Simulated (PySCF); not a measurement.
CuI, charge +1, doublet, geometry from GFN2-xTB (such geometries of metal compounds can be far from the true shape) (the multiplicity is a formal guess) (all electrons, no relativity).

Here is a job for PySCF.
```python
from pyscf import gto, scf, mcscf
import numpy

mol = gto.M(
    atom='''
Cu   -0.00000000   -0.00000000   -1.60555348
I     0.00000000    0.00000000    0.87851039
''',
    basis='sto-3g',
    charge=1,
    spin=1,
    verbose=4,
)

mf = scf.ROHF(mol)
mf.kernel()
mc = mcscf.CASSCF(mf, 5, 3)
mc.fix_spin_(ss=0.75)
mc.kernel()
occ = numpy.linalg.eigvalsh(mc.fcisolver.make_rdm1(mc.ci, mc.ncas, mc.nelecas))[::-1]
ss = mc.fcisolver.spin_square(mc.ci, mc.ncas, mc.nelecas)[0]
print('natural occupations', occ.round(4), ' <S^2>', round(ss, 4))
```

**Question.** What does this run give for the SCF-reference Mulliken (on the basis functions themselves) charges in atom order, natural occupations of the active orbitals, number of basis functions, total energy?

**Answer.** 
```
Quantity                                                                                                Result
--------------------------------------------------------------------------------  ----------------------------
SCF-reference Mulliken (on the basis functions themselves) charges in atom order             Cu1 0.68, I2 0.32
natural occupations of the active orbitals                                        1.98, 1.00, 0.02, 0.00, 0.00
number of basis functions                                                                                   45
total energy                                                                                     -8470.8416 Eh
```

These values belong to the state on which the SCF converged, which isn't shown to be the lowest.
